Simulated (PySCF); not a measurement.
C₂H₁₀Si₄, SMILES [SiH3][SiH2][Si@@H]1C=C[SiH2]1. Heavy atoms are numbered as in [SiH3:1][SiH2:2][Si@@H:3]1[CH:4]=[CH:5][SiH2:6]1. Hydrogens are named by the atom that carries them.

The structure is a stationary point at B3LYP-D3(BJ)/def2-SVP. The structure was generated by enumeration; whether it is a known compound was not checked. Other conformers were not sampled.

The numbers are results of PBE/def2-TZVP (PySCF), not measurements.

ESP charges are fitted to the potential on shells at 1.4 to 2.0 van der Waals radii. Atomic charges (e), one atom of each kind:

```json
[
 {"atom": "Si1 (SiH3)", "Mulliken": "0.02", "meta-Löwdin": "0.18", "Löwdin": "0.09", "IAO": "0.26", "ESP fit": "0.03"},
 {"atom": "Si2 (SiH2)", "Mulliken": "0.01", "meta-Löwdin": "0.08", "Löwdin": "0.02", "IAO": "0.13", "ESP fit": "0.07"},
 {"atom": "Si3 (SiH)", "Mulliken": "0.08", "meta-Löwdin": "0.24", "Löwdin": "0.12", "IAO": "0.30", "ESP fit": "0.16"},
 {"atom": "C4 (CH)", "Mulliken": "-0.16", "meta-Löwdin": "-0.29", "Löwdin": "-0.25", "IAO": "-0.36", "ESP fit": "-0.26"},
 {"atom": "C5 (CH)", "Mulliken": "-0.16", "meta-Löwdin": "-0.30", "Löwdin": "-0.26", "IAO": "-0.38", "ESP fit": "-0.15"},
 {"atom": "Si6 (SiH2)", "Mulliken": "0.09", "meta-Löwdin": "0.33", "Löwdin": "0.21", "IAO": "0.43", "ESP fit": "0.09"},
 {"atom": "H on Si1", "Mulliken": "-0.01", "meta-Löwdin": "-0.06", "Löwdin": "-0.03", "IAO": "-0.09", "ESP fit": "-0.02"},
 {"atom": "H on Si2", "Mulliken": "-0.01", "meta-Löwdin": "-0.05", "Löwdin": "-0.02", "IAO": "-0.07", "ESP fit": "-0.03"},
 {"atom": "H on Si3", "Mulliken": "-0.01", "meta-Löwdin": "-0.06", "Löwdin": "-0.01", "IAO": "-0.09", "ESP fit": "-0.04"},
 {"atom": "H on C4", "Mulliken": "0.11", "meta-Löwdin": "0.12", "Löwdin": "0.12", "IAO": "0.15", "ESP fit": "0.16"},
 {"atom": "H on C5", "Mulliken": "0.11", "meta-Löwdin": "0.12", "Löwdin": "0.12", "IAO": "0.15", "ESP fit": "0.13"},
 {"atom": "H on Si6", "Mulliken": "-0.02", "meta-Löwdin": "-0.07", "Löwdin": "-0.03", "IAO": "-0.09", "ESP fit": "-0.03"}
]
```

Computed Mayer and Wiberg (Löwdin basis) orders of the bonds:
| bond | Mayer | Wiberg |
|---|---|---|
| Si1–Si2 | 0.97 | 1.18 |
| Si2–Si3 | 0.93 | 1.10 |
| Si3–C4 | 0.95 | 1.10 |
| C4–C5 | 1.84 | 2.04 |
| Si3–Si6 | 0.94 | 1.02 |
| C5–Si6 | 0.98 | 1.12 |
